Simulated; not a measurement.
Program: an electronic-structure code. Geometries: PBE0-D4/def2-TZVP. ΔE: electronic, gas phase. CCSD(T)/CBS adds triple-zeta CCSD(T) − MP2 to the extrapolated MP2 energy (def2 sets, frozen cores). This one scheme is used for every species. Functionals use def2-TZVPP. B3LYP here is the variant with VWN-RPA as its local correlation; programs differ in this. Elements past krypton have def2 core potentials. For I outer-core shells are correlated without core-valence functions, which leaves a few kJ/mol of doubt a bond. One conformer a species, not always the lowest.

Reaction (ligand exchange at the Al–C bond): `C[CH2][AlH][CH2]C` + HI → `C[CH2][AlH][I]` + ethane

| level | ΔE (kcal/mol) |
| --- | --- |
| r2SCAN-D4 | -44.6 |
| B3LYP-D4 | -43.2 |
| ωB97X-V | -43.5 |
| B2PLYP | -44.6 |
| HF/def2-TZVPP | -48.4 |
| CCSD/def2-TZVPP | -43.8 |
| MP2/def2-QZVPP | -46.4 |
| MP2/CBS(def2) | -47.1 |

Question: What does CCSD(T)/CBS give? (Estimate.)

Answer: Computed: -44.8 kcal/mol. The listed levels differ from it by 0.2, 1.6, 1.3, 0.2, -3.6, 1.0, -1.6, -2.3 kcal/mol.

Largest T1 diagnostic among the species: 0.009.

In def2-TZVPP, CCSD(T) changes the Hartree–Fock value by +5.0 kcal/mol (the triples alone add +0.3 kcal/mol) and MP2 changes it by +2.7 kcal/mol. From PBE to PBE0 (25 % exact exchange), in def2-TZVPP and without D4, ΔE moves by −1.6 kcal/mol.

CCSD(T)/CBS has its own doubt, a few kJ/mol and more with outer-core shells, so smaller differences from it don't rank the levels.

Wall-clock times of runs on species here (2 to 16 atoms): PBE0-D4/def2-TZVPP single point (4 runs), 0.35 to 4.6 s each on 2 to 4 threads; CCSD(T)/def2-QZVPP single point (2 runs), 2.6 s to 4.8 min each on 2 threads. The processor was Arm Neoverse V1 (where recorded). Some hosts were shared, so the times are rough. The program was a development build.
